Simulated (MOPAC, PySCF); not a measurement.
C$_{3}$H$_{9}$Ga, SMILES `[CH3][Ga]([CH3])[CH3]`, neutral singlet in the gas phase. 

Cartesian coordinates (Å):
```xyz
13

C      1.8371    -0.7158    -0.0005
Ga    -0.0020     0.0044    -0.0041
C     -0.3000     1.9559     0.0402
C     -1.5394    -1.2348    -0.0450
H      1.8859    -1.7682    -0.3172
H      2.2476    -0.6559     1.0225
H      2.5040    -0.1199    -0.6435
H     -1.1065     2.2215     0.7422
H     -0.6258     2.2964    -0.9579
H      0.6041     2.5224     0.3079
H     -2.5096    -0.7191    -0.0940
H     -1.4622    -1.9170    -0.9076
H     -1.5331    -1.8699     0.8570
```
Charge 0, spin multiplicity 1.

All levels are single points at this geometry (PBE0-D3(BJ)/def2-SVP); Pople sets use spherical d functions. Orbital energies aren't observables, and empty levels follow the basis.

| level | HOMO (eV) | LUMO (eV) | gap (eV) | dipole (D) | vertical IE, Delta-SCF (eV) |
|---|---|---|---|---|---|
| M06-2X/def2-TZVP in PySCF | -8.58 | -0.02 | 8.57 | 0.01 | 9.65 |
| PBE-D3(BJ)/def2-TZVP in PySCF | -6.21 | -1.32 | 4.89 | 0.01 | – |
| B3LYP/3-21G in PySCF | -6.87 | -0.46 | 6.41 | 0.02 | – |
| B3LYP/6-31G* in PySCF | -6.99 | -0.65 | 6.34 | 0.01 | 9.28 |
| HF/3-21G in PySCF | -10.19 | 2.42 | 12.61 | 0.01 | – |
| PM7 in MOPAC | -10.34 | 1.32 | 11.66 | 0.03 | – |
